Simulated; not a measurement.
Cost and result for the atomization energy of `C[CH]([AlH2])BF` (12 atoms, 11 bonds).

```xyz
12

C     0.453   -1.360   -0.375
C     0.202   -0.060    0.388
Al   -1.647    0.611    0.145
B     1.096    1.143    0.119
F     1.802    1.221   -1.014
H     0.613   -1.160   -1.436
H    -0.376   -2.070   -0.303
H     1.348   -1.869   -0.007
H     0.124   -0.197    1.481
H    -2.191    1.813    1.023
H    -2.586   -0.166   -0.871
H     1.164    2.095    0.851
```

The species carries charge 0 and has multiplicity 1. The geometry is a stationary point of PBE0-D4/def2-TZVP. It is one conformer, not always the lowest. Program: an electronic-structure code. All runs use 4 threads of an AMD EPYC 7R13 on a shared host. Times are those of one run each, without the atoms' runs, and a repeat can differ threefold. Electronic energies, without spin–orbit coupling; frozen cores. CCSD(T)/CBS adds CCSD(T) − MP2 in def2-TZVPP to the MP2 limit, and its time is that of the two runs behind it. T1 = 0.012. B3LYP takes the VWN-RPA correlation (the form of Gaussian; ORCA's B3LYP/G).

CCSD(T)/CBS is a level of theory with its own doubt, some kJ/mol a heavy atom from the limit and from the frozen cores, so smaller differences don't rank the functionals.

| level | functions | wall time |
| --- | --- | --- |
| PBE-D4/def2-TZVPP (with forces) | 264 | 1.9 s |
| PBE0-D4/def2-TZVPP | 264 | 2.3 s |
| r2SCAN-D4/def2-TZVPP (with forces) | 264 | 3.4 s |
| B3LYP-D4/def2-TZVPP (with forces) | 264 | 3.5 s |
| B2PLYP/def2-TZVPP | 264 | 4.2 s |
| ωB97X-V/def2-TZVPP | 264 | 4.9 s |
| ωB97M-V/def2-TZVPP (with forces) | 264 | 7.5 s |
| MP2/def2-QZVPP | 508 | 17 s |
| CCSD(T)/def2-TZVPP | 264 | 93 s |
| CCSD(T)/CBS(def2) | – | 110 s |

What atomization energy does each give, and how far from CCSD(T)/CBS? (Best estimate.)

The program gave:
| level | atomization (kcal/mol) | difference from CCSD(T)/CBS | per bond |
| --- | --- | --- | --- |
| PBE-D4/def2-TZVPP (with forces) | 1061.9 | 14.1 | 1.3 |
| PBE0-D4/def2-TZVPP | 1050.4 | 2.6 | 0.2 |
| r2SCAN-D4/def2-TZVPP (with forces) | 1054.8 | 7.0 | 0.6 |
| B3LYP-D4/def2-TZVPP (with forces) | 1049.7 | 1.9 | 0.2 |
| B2PLYP/def2-TZVPP | 1039.9 | -7.9 | -0.7 |
| ωB97X-V/def2-TZVPP | 1051.7 | 3.9 | 0.4 |
| ωB97M-V/def2-TZVPP (with forces) | 1053.2 | 5.4 | 0.5 |
| MP2/def2-QZVPP | 1053.7 | 5.9 | 0.5 |
| CCSD(T)/def2-TZVPP | 1025.7 | -22.1 | -2.0 |
| CCSD(T)/CBS(def2) | 1047.8 | 0.0 | 0.0 |

From PBE to PBE0 (25 % exact exchange), in def2-TZVPP and without D4, the atomization energy moves by −10.6 kcal/mol: exact exchange takes away binding that semilocal exchange gives to molecules. In def2-TZVPP, CCSD(T) changes the Hartree–Fock value by +218.3 kcal/mol (the triples alone add +11.9 kcal/mol) and MP2 changes it by +233.1 kcal/mol; breaking electron pairs costs correlation energy, which Hartree–Fock lacks. The D4 term adds +8.4 kcal/mol with B3LYP and +4.4 kcal/mol with PBE0; it sums over pairs of atoms, weighted by their polarisabilities, and B3LYP, whose exchange is more repulsive, gets the larger term.
